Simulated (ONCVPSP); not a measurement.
Fm (Z = 100) ONCV: all-electron and pseudo phase curves

```json
{"Element": "Fm (Z = 100)", "Generator": "ONCVPSP 4.0.1", "Type": "optimised norm-conserving Vanderbilt (ONCV)", "Functional": "PBE", "Relativity": "scalar-relativistic", "Frozen core": "[Xe] 4f14 5d10", "Valence charge": "22", "Reference configuration": "5f11.5 6s2 6p6 6d0.5 7s2", "Partial waves": "6s+7s: rc 2.25 bohr, ncon 4, nbas 8, qcut 4.7 1/bohr, 2 projectors; 6p: rc 1.44 bohr, ncon 4, nbas 8, qcut 5.1 1/bohr, 2 projectors, debl 2.7 Ha; 6d: rc 3.50 bohr, ncon 4, nbas 9, qcut 4.1 1/bohr, 2 projectors, debl 1.8 Ha; 5f: rc 1.35 bohr, ncon 3, nbas 8, qcut 14.3 1/bohr, 2 projectors, debl 0.6 Ha", "Local potential": "polynomial inside 1.30 bohr (lpopt 5, dvloc0 3 Ha)", "Core correction": "polynomial model core, fcfact 0.15"}
```

The phase is arctan(r·R′/R) of the radial function R(r), unwrapped; energies in Ha, scanned from -4 to 5 Ha. A pole is an energy at which the radial function vanishes at the test radius. The pseudo phase is shifted by a multiple of π to meet the all-electron one at the reference energy, and phase errors are pseudo minus all-electron; the curves can meet again beyond the range given. Levels narrower than the energy grid can be missing from the lists of poles.

```json
{"channel": "s", "radius (bohr)": "2.29", "reference energy (Ha)": "-0.17", "poles, all-electron": "-2.18, 2.96", "poles, pseudo": "-2.18, 0.78, 3.07", "unbroken range about the reference energy with phases within 0.05 rad": "below 0.6", "phase error 1 Ha above the reference energy (rad)": "-2.923"}
{"channel": "p", "radius (bohr)": "1.46", "reference energy (Ha)": "-0.98", "poles, all-electron": "3.22", "poles, pseudo": "3.21", "unbroken range about the reference energy with phases within 0.05 rad": "the whole range", "phase error 1 Ha above the reference energy (rad)": "-0.000"}
{"channel": "d", "radius (bohr)": "3.55", "reference energy (Ha)": "-0.04", "poles, all-electron": "0.19, 2.00, 4.98", "poles, pseudo": "0.19, 2.00, 2.25", "unbroken range about the reference energy with phases within 0.05 rad": "below 2.2", "phase error 1 Ha above the reference energy (rad)": "+0.003"}
{"channel": "f", "radius (bohr)": "1.37", "reference energy (Ha)": "-0.27", "poles, all-electron": "0.94", "poles, pseudo": "0.94", "unbroken range about the reference energy with phases within 0.05 rad": "the whole range", "phase error 1 Ha above the reference energy (rad)": "-0.000"}
```

Note: no bound ghost flagged; GHOST(+) flagged for s at 21.3 eV, d at 60.3 eV, p at 180.6 eV.

Phases in the s channel:

```
E (Ha)  all-electron  pseudo
 -3.98         1.348   1.348
 -3.50         1.313   1.313
 -3.02         1.243   1.243
 -2.54         0.770   0.769
 -2.06        -1.662  -1.662
 -1.58        -1.815  -1.815
 -1.10        -1.931  -1.931
 -0.62        -2.121  -2.121
 -0.14        -2.606  -2.606
  0.34        -3.682  -3.693
  0.82        -4.269  -7.102
  1.30        -4.479  -7.603
  1.78        -4.583  -7.713
  2.26        -4.647  -7.779
  2.74        -4.694  -7.827
  3.22        -4.734  -7.866
  3.70        -4.772  -7.903
  4.18        -4.816  -7.945
  4.66        -4.876  -8.001
```

Timing: the ONCVPSP run behind this took 14 s on one thread (processor not recorded).
